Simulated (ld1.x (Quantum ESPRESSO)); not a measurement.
## Pseudopotential generation for Fe (Z = 26): TM, LDA (PZ), scalar-relativistic.

iron (Fe), norm-conserving Troullier–Martins (Kleinman–Bylander form), made with ld1.x (Quantum ESPRESSO) 7.5 (LDA (PZ), scalar-relativistic). Core [Ne], reference 3s2 3p6 3d6 4s1.75 4p0 (charge +0.25). Waves: 3s (bound): rc 1.25 bohr; 3d (bound): rc 1.25 bohr; 4f channel at 0.25 Ry: rc 1.35 bohr; 3p (bound): rc 1.00 bohr. Local part: the p channel. Core correction: a·sin(br)/r model core inside 0.50 bohr.

Occupied shells without a wave of their own: 4s. They enter only through the test configuration that unscreens the potential, and ld1.x also counts them in the model core charge.

All-electron outer shells of the reference configuration (LDA (PZ), scalar-relativistic, ld1.x):

```tsv
shell	level (eV)	outermost node (bohr)	outermost maximum (bohr)
2s	-819.88	0.08	0.22
2p	-699.98	–	0.18
3s	-95.51	0.33	0.70
3p	-61.93	0.30	0.72
3d	-9.74	–	0.71
4s	-7.18	1.00	2.35
4p	-2.84	1.10	3.13
```

Problem. Estimate the cutoffs (Ry, on a coarse ladder) from which the occupation-weighted sum of valence levels, in a spherical-Bessel basis at the reference potential, stays within 10 and 1 mRy of its value at 400 Ry.

Solution. 140 Ry and 230 Ry.

Problem. Does the potential have ghost states?

Solution. No extra level below or beside the all-electron valence levels (s, d, f, p tested).

Problem. Tests: 3s2 3p6 3d6 4s2 4p0; 3s2 3p6 3d6 4s1 4p0; 3s2 3p6 3d6 4s0 4p0; 3s2 3p6 3d6 4s0 4p1; 3s2 3p6 3d5 4s0 4p0; 3s2 3p6 3d4 4s0 4p0; 3s1 3p6 3d6 4s2 4p0. Which has the largest error in its energy relative to the reference configuration, and how large is it?

Solution. 3s2 3p6 3d4 4s0 4p0, with -3101 meV (all-electron minus pseudo) on +111.80 eV.

ld1.x takes every shell without a wave as core, so the model core holds the 4s electrons as well and exchange and correlation see them twice. This cancels in the reference configuration, but the file is broken for other ones, and its errors say nothing about a proper core correction.

Cost: the run behind this took 1.9 s on one thread (processor not recorded).
